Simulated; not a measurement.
Reactions of `[SiH3][O][SnH2][Cl]`.

Isolated molecules relaxed with PBE0-D4/def2-TZVP; ΔE leaves out vibrations. CBS: MP2 limit from def2 TZ/QZ plus the TZ coupled-cluster correction, frozen cores. This one scheme is used for every species, atoms too. No spin–orbit coupling; open shells (•) take unrestricted orbitals. Spin–orbit coupling would lower the free atoms: a little for Cl, O, Si; strongly for Sn. def2 core potentials past Kr. For Br, Se, Sn outer-core shells are correlated without core-valence functions, so the limit isn't a true one: a few kJ/mol of doubt a bond, and 10 to 20 or more in all where bonds break to atoms. Scalar relativity is left out up to krypton. One conformer a species, not always the lowest.

```
                                                                                           reaction  MP2/CBS(def2) (kcal/mol)
                                     `[SiH3][O][SnH2][Cl]` + `FCS` → `FCS[SiH3]` + `[OH][SnH2][Cl]`                      11.9
`[SiH3][O][SnH2][Cl]` + `[NH2][AlH][CH2][SiH3]` → `[NH2][Al]([SiH3])[CH2][SiH3]` + `[OH][SnH2][Cl]`                      24.8
                                               `[SiH3][O][SnH2][Cl]` + H₂ → `[SiH3][O][SnH3]` + HCl                      22.0
                                           `[SiH3][O][SnH2][Cl]` + HBr → `[Cl][SnH2][Br]` + silanol                     -15.5
                                                   `[SiH3][O][SnH2][Cl]` → Cl• + `[SiH3][O][SnH2]`•                     103.1
                                          `[SiH3][O][SnH2][Cl]` + H₂O → `[OH][SnH2][O][SiH3]` + HCl                      17.3
                                                `[SiH3][O][SnH2][Cl]` → `[OH][SnH2][Cl]` + `[SiH2]`                      86.4
                                                        `[SiH3][O][SnH2][Cl]` → `O[SiH2][SnH2][Cl]`                       3.9
                                                `[SiH3][O][SnH2][Cl]` → Cl• + 5 H• + O• + Si• + Sn•                     642.6
                                     `[SiH3][O][SnH2][Cl]` + `C[SeH]` → `C[Se][SnH2][Cl]` + silanol                     -11.5
```

Problem. Give the CCSD(T)/CBS values in the same order. (Estimate.)

Solution. The calculation gave: 12.3, 22.6, 19.8, -14.6, 98.0, 16.7, 81.3, 3.8, 640.7, -9.9 kcal/mol.

Largest T1 diagnostic: 0.016, for `[SiH3][O][SnH2]`•.

Wall-clock times of runs on species here (2 to 15 atoms): PBE0-D4/def2-TZVP relaxation (19 runs), 0.15 s to 1.9 min each on 2 to 4 threads, plus one NVIDIA H100 GPU for one of the runs; PBE0-D4/def2-TZVP vibrational analysis (17 runs), 0.15 s to 2.9 min each on 2 to 4 threads. They ran on various AMD EPYC, Arm Neoverse and Intel Xeon processors (where recorded). Some hosts and some GPUs were shared with other jobs. The program was a development build.
